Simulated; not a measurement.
Someone proposes this structure and relaxes it. C3H9B2, drawn as B[C@H](C)[B]C.

```xyz
14

C      2.2459    -0.1881     0.4316
C     -1.4560    -0.9963    -0.0141
B     -1.0924     1.5356    -0.2803
C     -0.4156     0.0931    -0.2794
B      0.7300     0.0604     0.8301
H      2.8740    -0.1724     1.3457
H      2.5837     0.6099    -0.2614
H      2.3425    -1.1756    -0.0651
H     -1.9409    -0.8569     0.9775
H     -0.9757    -1.9984    -0.0391
H     -2.2407    -0.9765    -0.8011
H     -1.6625     1.9298     0.6774
H     -1.0331     2.2162    -1.2442
H      0.0407    -0.0807    -1.2775
```
Charge 0, spin multiplicity 2.

Calculation: PBE-D3(BJ)/def2-TZVP, unrestricted.

After 34 energy evaluations the energy has fallen by 110.7 kJ/mol and it rearranges. Against the intended bonding: Newly counted as bonds: B3–B5 (2.59 → 1.68 Å), B5–H13 (3.47 → 1.37 Å). The end point (C1): minimum.

Final geometry:
```xyz
14

C      2.0572     0.1289     0.4050
C     -1.4858    -1.2536    -0.0903
B     -0.8325     1.3612     0.0130
C     -0.7271    -0.0464    -0.6400
B      0.5942     0.4671    -0.0086
H      2.4967     0.8291     1.1294
H      2.7159     0.1122    -0.4814
H      2.0976    -0.8857     0.8311
H     -1.4759    -1.2568     1.0099
H     -1.0401    -2.2017    -0.4287
H     -2.5390    -1.2480    -0.4094
H     -1.5441     2.2097     0.4569
H      0.4039     1.8277    -0.0367
H     -0.7213    -0.0437    -1.7501
```

Another start of this set ends 15.43 kJ/mol lower at this level (bonds 1 B–B, 4 B–C, 4 B–H, 1 C–C, 6 C–H; C1). At the end point <S²> = 0.75. On the way the run lingered on a plateau 21.50 kJ/mol above its end. Bonds are judged by distance (1.2 times the sum of covalent radii, 1.32 for bridging hydrogen, 1.5 where pieces are held stiffly; atoms across a flat four-ring of two O, N, S or halogen bridges, and doubly bridged s-block atoms, are not joined).
